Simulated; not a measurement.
Consider the ligand exchange at the Si–C bond: `[SiH3]CO[SiH3]` + `[OH][Cd][F]` → `[F][Cd][O][SiH3]` + `CO[SiH3]`.

Isolated molecules relaxed with PBE0-D4/def2-TZVP; ΔE leaves out vibrations. CCSD(T)/CBS is the MP2 limit (def2-TZVPP, def2-QZVPP) plus CCSD(T) − MP2 in def2-TZVPP, frozen cores. DFT in def2-TZVPP. HSE06 is defined as in plane-wave codes. def2 core potentials past Kr. For Cd outer-core shells are correlated without core-valence functions, which leaves a few kJ/mol of doubt a bond. Each species was taken in one conformer, which may not be the lowest.

`[SiH3]CO[SiH3]`:

```xyz
12

Si    1.870   -0.764   -0.686
C     0.226   -0.547    0.219
O    -0.376    0.667   -0.207
Si   -1.827    1.157    0.397
H     1.638   -0.819   -2.151
H     2.498   -2.037   -0.237
H     2.776    0.370   -0.369
H    -0.429   -1.405    0.009
H     0.398   -0.540    1.305
H    -2.883    0.146    0.106
H    -2.144    2.444   -0.261
H    -1.747    1.329    1.875
```

`[OH][Cd][F]`:

Cartesian coordinates in Å:
```
O 0.333 1.043 0.840
Cd 0.123 -0.503 -0.333
F 0.038 -2.054 -1.476
H -0.493 1.514 0.969
```

`[F][Cd][O][SiH3]`:

```xyz
7

F     3.227   -2.144   -0.768
Cd    1.846   -0.966   -0.133
O     0.513    0.257    0.579
Si   -1.022    0.621    0.175
H    -1.928   -0.557    0.321
H    -1.129    1.082   -1.241
H    -1.506    1.707    1.067
```

`CO[SiH3]`:

Z-matrix (Å, degrees):
```
C
O 1 1.408
H 1 1.091 2 108.3
H 1 1.096 2 111.5 3 119.2
H 1 1.096 2 111.5 3 -119.2
Si 2 1.642 1 122.4 3 -179.7
H 6 1.481 2 106.5 1 179.8
H 6 1.490 2 110.9 1 59.7
H 6 1.490 2 110.9 1 -60.1
```

CCSD(T)/CBS gives -120.9 kJ/mol.

(1) Another level gave -101.2 kJ/mol. Which?
A. revPBE-D4/def2-TZVPP
B. HSE06/def2-TZVPP
C. BHLYP/def2-TZVPP
D. CAM-B3LYP-D4/def2-TZVPP

Largest T1 diagnostic among the species: 0.017.

Results:

(1) A. revPBE-D4 -101.2, HSE06 -114.5, CAM-B3LYP-D4 -124.5, BHLYP -134.0 kJ/mol.

In def2-TZVPP, CCSD(T) changes the Hartree–Fock value by +26.0 kJ/mol (the triples alone add +3.3 kJ/mol) and MP2 changes it by +23.5 kJ/mol. Leaving LDA and LC-ωPBE aside and taking each functional with its dispersion term where it has one, the values, not all of them listed here, spread over 31.7 kJ/mol, from BHLYP-D4 to revPBE-D4.

CCSD(T)/CBS has its own doubt, a few kJ/mol and more with outer-core shells, so smaller differences from it don't rank the levels.

Wall-clock times of runs on species here (4 to 12 atoms): revPBE-D4/def2-TZVPP single point (4 runs), 1.2 to 1.8 s each; PBE-D4/def2-TZVPP single point (4 runs), 1.4 to 2.4 s each; PBE0-D4/def2-TZVPP single point (4 runs), 1.6 to 2.6 s each; B3LYP-D4/def2-TZVPP single point (4 runs), 2.2 to 3.9 s each; PBE0-D4/def2-TZVP relaxation (4 runs), 12 to 20 s each; CCSD(T)/def2-TZVPP single point (4 runs), 13 s to 1.7 min each. They ran on 2 to 4 threads of Arm Neoverse V2 (where recorded). Some hosts were shared with other jobs. The program was a development build.
